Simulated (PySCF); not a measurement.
Input of a run (PBE0-D3(BJ)/def2-SVP geometry optimisation, gas phase (PySCF 2.14.0)), started from GFN2-xTB:
```
{"job": {"xc": "PBE0", "basis": "def2-SVP", "d3": "d3bj", "grid": 1, "shake": 0.01, "kind": "geom"}, "charge": 0, "multiplicity": 1}
C      2.861000    -0.680570     0.457320
Al     0.923470    -0.226880     0.143720
C     -0.390720    -0.764220    -1.294270
C     -1.441400     0.281010    -1.014160
C     -1.679490     0.451260     0.491780
C     -0.369260     0.926670     1.165260
H      3.110120    -0.604400     1.516150
H      3.113910    -1.655790     0.100960
H      3.510260     0.041260    -0.047960
H     -0.067510    -0.714270    -2.326250
H     -0.800270    -1.770760    -1.143290
H     -1.168900     1.244780    -1.424290
H     -2.450100     0.003640    -1.488710
H     -2.508930     1.167520     0.690970
H     -1.979370    -0.517650     0.924660
H     -0.243070     2.014410     1.006180
H     -0.436280     0.815820     2.252110
```

Output (energies in Eh, forces in Eh/bohr):
```
step   0  E = -439.01784855  max force = 0.048197
step   1  E = -439.02241314  max force = 0.010376
step   2  E = -439.02399965  max force = 0.004080
step   3  E = -439.02448836  max force = 0.002545
step   4  E = -439.02462663  max force = 0.001044
step   5  E = -439.02468124  max force = 0.001080
step   6  E = -439.02469699  max force = 0.000725
step   7  E = -439.02470365  max force = 0.000222
optimisation converged
```

Task: Summarise the run.

Result: The energy falls by 18.0 kJ/mol over 8 energy and gradient evaluations, the largest force component goes from 0.0482 to 2.2e-04 Eh/bohr, and the atoms move by 0.077 Å rms after alignment. The bond that changes most is C1–Al2 (ends: methyl carbon; aluminium bonded to 3 C), which shortens by 0.057 Å. Bonds longer at the end by more than 0.005 Å: 8 of 17; shorter: 6. Among the angles that change most is Al2–C6–H16, from 114.7° to 109.2°. The energy never rose by more than 1e-6 Eh on the way. The first step brought 67 % of the lowering.

Task: What are the final bond lengths?

Result: C1–Al2 1.958 Å, Al2–C3 1.972 Å, C3–C4 1.540 Å, C4–C5 1.538 Å, C5–C6 1.541 Å, Al2–C6 1.973 Å, C1–H7 1.102 Å, C1–H8 1.102 Å, C1–H9 1.105 Å, C3–H10 1.102 Å, C3–H11 1.108 Å, C4–H12 1.106 Å, C4–H13 1.104 Å, C5–H14 1.104 Å, C5–H15 1.106 Å, C6–H16 1.108 Å, C6–H17 1.102 Å. Numbering counts from 1 in the input's order; the species is `[CH3][Al]1[CH2]CC[CH2]1`.

The run used 143 basis functions and 49 SCF cycles in all. Hardware: Intel Xeon at 2.50 GHz, one thread, shared host with 64 logical CPUs at a one-minute load of 62. Cost: 2.9 min, 0.68 GiB resident at most.

No frequency check. One conformer, not necessarily the lowest.
